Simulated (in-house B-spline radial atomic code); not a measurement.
Successive ionisation energies of plutonium; each step leads to the configuration of the next row (after the last: [Xe] 4f14 5d3). NIST's values go from ground level to ground level; the uncertainty of those that are theory runs from under 0.1 % in few-electron ions to several per cent in heavy many-electron ones. Computed with an all-electron radial atomic-structure program (B-spline basis): non-relativistic Hartree-Fock, average of the configuration, point nuclei.

This level leaves out relativity, spin-orbit splitting included, which matters for heavy ions.

| ion | configuration | ionisation energy (eV) | tabulated value (eV) | tabulated kind | computed minus tabulated (eV) | highest orbital | largest mean radius (bohr) |
| --- | --- | --- | --- | --- | --- | --- | --- |
| Pu13+ | [Xe] 4f14 5d10 6s2 6p1 | 199.1 | 219 | tabulated theory | -19.9 | 6p | 1.4483 |
| Pu14+ | [Xe] 4f14 5d10 6s2 | 233.0 | 258 | tabulated theory | -25.0 | 6s | 1.3619 |
| Pu15+ | [Xe] 4f14 5d10 6s1 | 250.7 | 278 | tabulated theory | -27.3 | 6s | 1.3452 |
| Pu16+ | [Xe] 4f14 5d10 | ? | ? | tabulated theory | ? | ? | ? |
| Pu17+ | [Xe] 4f14 5d9 | 424.9 | 416 | tabulated theory | 8.9 | 5d | 0.7883 |
| Pu18+ | [Xe] 4f14 5d8 | 453.2 | 444 | tabulated theory | 9.2 | 5d | 0.78051 |
| Pu19+ | [Xe] 4f14 5d7 | 481.9 | 474 | tabulated theory | 7.9 | 5d | 0.77296 |
| Pu20+ | [Xe] 4f14 5d6 | ? | ? | tabulated theory | ? | ? | ? |
| Pu21+ | [Xe] 4f14 5d5 | ? | ? | tabulated theory | ? | ? | ? |
| Pu22+ | [Xe] 4f14 5d4 | 570.5 | 575 | tabulated theory | -4.5 | 5d | 0.75161 |

(1) Fill in the row of Pu16+.

(2) Fill in the row of Pu20+.

(3) Fill in the row of Pu21+.

(4) Where is the largest jump?

Results:

(1) ionisation energy (eV): 397.1; tabulated value (eV): 389; computed minus tabulated (eV): 8.1; highest orbital: 5d; largest mean radius (bohr): 0.79674.

(2) ionisation energy (eV): 511.0; tabulated value (eV): 503; computed minus tabulated (eV): 8.0; highest orbital: 5d; largest mean radius (bohr): 0.76564.

(3) ionisation energy (eV): 540.5; tabulated value (eV): 532; computed minus tabulated (eV): 8.5; highest orbital: 5d; largest mean radius (bohr): 0.75853.

(4) From Pu15+ to Pu16+, by a factor of 1.58 (250.71 to 397.11 eV); the highest orbital goes from 6s to 5d.

Time and hardware: 11 timed runs behind this took 0.07 to 0.15 s of wall time each (median 0.11 s), on one thread (processor not recorded).
